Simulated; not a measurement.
Species: Zn27+. Configuration: [He] 2s1. Method: scalar-relativistic Kohn-Sham, PW91, spin-polarised, spherical densities, point nucleus; open shells are filled with parallel spins first; computed with a radial shooting solver on a logarithmic mesh with Libxc functionals.

Unscreened Slater integrals over Kohn-Sham orbitals (hartree). They are taken over the spin-up orbitals.

\begin{tabular}{lr}
integral & value \\ \hline
F0(2s,2s) & 4.3968 \\
F0(2s,1s) & 6.1518 \\
G0(2s,1s) & 0.62849 \\
F0(1s,1s) & 18.825 \\
\end{tabular}

The calculation behind this took 0.08 s of wall time on one thread (processor not recorded).
